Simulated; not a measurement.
Results of a calculation; reference values are marked as such.
Minus the highest occupied eigenvalue (eV) across the periodic table, ions of charge +1 in their NIST ground configurations, period by period with the f blocks last; some elements are not shown. Code: a radial shooting solver on a logarithmic mesh with Libxc functionals. Model: scalar-relativistic Kohn-Sham, BLYP, spin-polarised, spherical densities, finite nucleus; open shells are filled with parallel spins first (spin-orbit coupling, left out, can overturn this in heavy ions); Fermi nuclear charge, rms radius of each element as measured or else 0.836 A^(1/3) + 0.57 fm.

Li 60.719  Be 14.297  B 19.404  C 17.677  N 21.915  O 26.170  F 26.011  Ne 31.189
Mg 11.842  Al 14.720  Si 11.892  P 14.732  S 17.575  Cl 18.121  Ar 21.419
K 24.741  Ca 9.273  Sc 10.135  Ti 10.819  V 9.701  Cr 10.733  Mn 12.461  Fe 12.938  Co 11.325  Ni 12.546  Cu 13.721  Zn 14.520  Ga 16.368  Ge 11.526  As 13.818  Se 16.066  Br 16.403  Kr 18.949
Rb 21.476  Sr 8.615  Zr 10.374  Nb 9.894  Mo 11.132  Tc 11.952  Ru 11.415  Rh 12.835  Pd 14.223  Ag 15.584  Cd 13.472  In 14.954  Sn 10.488  Sb 12.371  Te 14.196  I 14.469  Xe 16.483
Cs 18.469  Ba 7.791  Lu 10.983  Hf 10.818  Ta 11.048  W 12.416  Re 13.311  Os 12.406  Ir 13.966  Pt 13.927  Au 15.247  Hg 15.048  Tl 16.294  Pb 10.101  Bi 11.813  Po 13.460  At 13.682  Rn 15.470
Fr 17.224  Ra 7.896  Lr 11.420  Rf 9.520  Db 10.947  Sg 12.305  Bh 13.616  Hs 14.424
La 7.420  Ce 7.500  Pr 7.466  Nd 8.269  Pm 8.612  Sm 8.733  Eu 8.851  Gd 8.804  Tb 6.988  Dy 7.630  Ho 8.197  Er 8.698  Tm 9.143  Yb 9.539
Ac 9.143  Th 9.533  Pa 9.528  U 9.674  Np 8.263  Pu 8.867  Am 9.371  Cm 10.180  Bk 8.242  Cf 9.194  Es 9.793  Fm 9.892  Md 9.993  No 10.095

Time and hardware: 104 timed runs behind this took 0.17 to 5.2 s of wall time each (median 0.32 s), on one thread (processor not recorded).
